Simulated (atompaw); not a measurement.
## Building the PAW (atompaw) potential for Tm (PBE, scalar-relativistic).

Input for atompaw 4.2.0.5:

```
Tm 69
GGA-PBE scalarrelativistic loggrid 2001 logderivrange -6 5 276
6 6 5 4 0 0
6 0 1.75
6 1 0.25
5 2 0
4 3 13
0 0 0
c
c
c
c
v
v
c
c
c
v
v
c
c
v
c
2
3.00 2.95 2.15 2.00
n
n
y
0.3
n
custom rrkj vanderbiltortho besselshape
bessel
2.05
1.95
1.55
2.30
3.00
3.00
PWSCFOUT
UPFDX 0.0125d0 UPFXMIN -7.d0 UPFZMESH 69.d0
END
```

Command:

```bash
atompaw < Tm.input > Tm.log
```

Output (summary file):

```
Completed calculations for Tm (AE)

 Exchange-correlation type: GGA, Perdew-Burke-Ernzerhof

 Radial integration grid is logarithmic
 r0 =   9.8597753E-05 h =   6.8032450E-03   n =      2001 rmax =   8.0000000E+01

 Scalar relativistic calculation

 AEatom converged in  80 iterations
   nz     =  69.00
   delta  =       2.893002284097E-14

 All Electron Orbital energies:
  n  l      occupancy      energy
  1  0      2.0000000E+00 -4.3579016E+03
  2  0      2.0000000E+00 -7.3526219E+02
  3  0      2.0000000E+00 -1.6526891E+02
  4  0      2.0000000E+00 -3.2579447E+01
  5  0      2.0000000E+00 -3.9539920E+00
  6  0      1.7500000E+00 -3.0232943E-01
  2  1      6.0000000E+00 -6.4912906E+02
  3  1      6.0000000E+00 -1.3919178E+02
  4  1      6.0000000E+00 -2.4012822E+01
  5  1      6.0000000E+00 -2.0079536E+00
  6  1      2.5000000E-01 -9.6127729E-02
  3  2      1.0000000E+01 -1.0702221E+02
  4  2      1.0000000E+01 -1.2642600E+01
  5  2      0.0000000E+00 -7.8670616E-02
  4  3      1.3000000E+01 -2.5716535E-01

 Total energy
   Total                    :   -27134.88792643991837

 ---
 Completed calculations for Tm (SC)

 Exchange-correlation type: GGA, Perdew-Burke-Ernzerhof

 Radial integration grid is logarithmic
 r0 =   9.8597753E-05 h =   6.8032450E-03   n =      2001 rmax =   8.0000000E+01

 Scalar relativistic calculation

 SCatom converged in   5 iterations
   nz     =  69.00
   delta  =       1.691529702288E-14

 Valence Electron Orbital energies:
  n  l      occupancy      energy
   5  0      2.0000000E+00 -3.9539920E+00
   6  0      1.7500000E+00 -3.0232943E-01
   5  1      6.0000000E+00 -2.0079536E+00
   6  1      2.5000000E-01 -9.6127724E-02
   5  2      0.0000000E+00 -7.8670616E-02

 Total energy
   Total                    :   -27134.88792643925626
   Valence                  :     -624.47781981137882

 PAW parameters:
       lmax =            2
         rc =    3.0126830550679071
        irc =         1519
   rc_shape =    2.9518162308818239
    rc_vloc =    2.1585983729914830
    rc_core =    2.0029475398213092
   Vloc: truncated form - Vps(r)=A.sin(qr)/r for r<rc
   Projector type: RRKJ pseudization + Vanderbilt ortho.
   Bessel compensation charge shape zeroed at   2.9518E+00

 Number of basis functions     6
 No.   n  nodes  l      Energy         Cp coeff         Occ
  1    5    4    0   -0.3953992E+01 -0.4185822E+00  0.2000000E+01
  2    6    5    0   -0.3023294E+00 -0.8097163E+01  0.1750000E+01
  3    5    3    1   -0.2007954E+01 -0.1625267E+01  0.6000000E+01
  4    6    4    1   -0.9612772E-01 -0.1724627E+02  0.2500000E+00
  5    5    2    2   -0.7867062E-01 -0.2847072E+04  0.0000000E+00
  6  999    3    2    0.3000000E+00 -0.1101469E+03  0.0000000E+00

 Eigenvalues of overlap operator (in the basis of projectors):
    1        1.00624022E-01
    2        1.05208306E-01
    3        1.73482509E-01
    4        2.23409367E+01
    5        6.64392267E+01
    6        3.42549791E+04

 Orbital leakage outside PAW augmentation regions
   orb  is_core?  %out_of_sphere
   1 0    T           0.00
   2 0    T           0.00
   3 0    T           0.00
   4 0    T           0.00
   5 0    F           0.14
   6 0    F          72.78
   2 1    T           0.00
   3 1    T          -0.00
   4 1    T           0.00
   5 1    F           1.29
   6 1    F          93.44
   3 2    T           0.00
   4 2    T           0.00
   5 2    F          53.27
   4 3    T           0.67

 Summary of PAW energies
   Total valence energy     :   -624.47781839790036
   Smooth energy            :      9.39249732739446
   One center               :   -633.87031572529486
   Smooth kinetic           :     28.70778964300613
   Vloc energy              :     -4.17606760973743
   Smooth exch-corr         :    -16.23296299842979
   One-center xc            :   -554.01318040552337
```

The run took about 82 s on one core of a shared server CPU.
